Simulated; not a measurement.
Reaction (substitution at a C–Ge bond): `[NH2][GeH2][CH]=[Se]` + `PS` → `PSC=[Se]` + `[NH2][GeH3]`

Program: an electronic-structure code. Geometries: PBE0-D4/def2-TZVP. ΔE: electronic, gas phase. CCSD(T)/CBS is the MP2 limit (def2-TZVPP, def2-QZVPP) plus CCSD(T) − MP2 in def2-TZVPP, frozen cores. This one scheme is used for every species. Functionals use def2-TZVPP. HSE06 is defined as in plane-wave codes. For Ge, Se outer-core shells are correlated without core-valence functions, which leaves a few kJ/mol of doubt a bond. Scalar relativity is left out up to krypton. Each species was taken in one conformer, which may not be the lowest.

```csv
level,ΔE (kcal/mol),difference from CCSD(T)/CBS
BLYP-D4,-4.3,-5.4
r2SCANh-D4,-3.2,-4.3
B2PLYP,-1.3,-2.4
revPBE,-4.3,-5.4
r2SCAN,-3.9,-5.0
HSE06,-2.7,-3.8
CCSD/def2-SVP,2.1,1.0
MP2/def2-TZVPP,0.0,-1.1
CCSD(T)/def2-TZVPP,1.9,0.8
HF/CBS(def2),2.7,1.6
CCSD(T)/CBS,1.1,0
```

Largest T1 diagnostic among the species: 0.017.

From PBE to PBE0 (25 % exact exchange), in def2-TZVPP and without D4, ΔE moves by +2.1 kcal/mol. Leaving LDA and LC-ωPBE aside and taking each functional with its dispersion term where it has one, the values, not all of them listed here, spread over 5.6 kcal/mol, from revPBE-D4 to ωB97X-V. LDA lies −1.3 kcal/mol from PBE without D4. In def2-TZVPP, CCSD(T) changes the Hartree–Fock value by −1.0 kcal/mol (the triples alone add −1.1 kcal/mol) and MP2 changes it by −2.9 kcal/mol.

CCSD(T)/CBS has its own doubt, a few kJ/mol and more with outer-core shells, so smaller differences from it don't rank the levels.

Wall times of runs on species here (5 to 9 atoms): BLYP-D4/def2-TZVPP single point (4 runs), 0.85 to 3.4 s each on 2 to 4 threads; PBE0-D4/def2-TZVPP single point (4 runs), 1.1 to 6 s each on 2 to 4 threads; MP2/def2-QZVPP single point (3 runs), 9 to 34 s each on 2 to 4 threads; CCSD(T)/def2-QZVPP single point, 47 s on 2 threads. They ran on AMD EPYC 9R45 or Arm Neoverse V1 (where recorded). Some hosts were shared, so the times are rough. The program was a development build.
